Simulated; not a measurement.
Basis-set extrapolation for C$_{6}$H$_{12}$BNSi$_{2}$ (`BN([SiH2][SiH3])c1ccccc1`) (PBE0-D4/def2-TZVP geometry, frozen core). Multiplicity 1, RHF reference.

|  | def2-TZVPP | def2-QZVPP |
| --- | --- | --- |
| HF | -891.370416 | -891.401787 |
| MP2 correlation | -1.505719 | -1.603858 |
| CCSD(T) correlation | -1.654718 | not run |

Energies in hartree. Use E(X) = E(∞) + A·exp(−7.88·√X) for Hartree–Fock and E(X) = E(∞) + B·X^(−2.97) for correlation, with X = 3 and 4, and add CCSD(T) minus MP2 of the smaller set to the MP2 limit.

Q: What is the CCSD(T) energy at the basis-set limit?

A: HF limit: -891.401787 + (-0.031371) × 0.13774 = -891.40611. MP2 limit: -1.603858 + (-0.098139) × 0.74074 = -1.67655. Higher-order term: -1.654718 − (-1.505719) = -0.14900. Total: -893.23166 hartree, 542.2 kJ/mol below CCSD(T)/def2-TZVPP.

Wall times of runs on this molecule (22 atoms): PBE0-D4/def2-QZVPP single point, 7 s; CCSD(T)/def2-TZVPP single point, 75 s. They ran on one NVIDIA H100 GPU, with 4 threads of AMD EPYC 7R13. The hosts and some GPUs were shared, and the program was a development build.
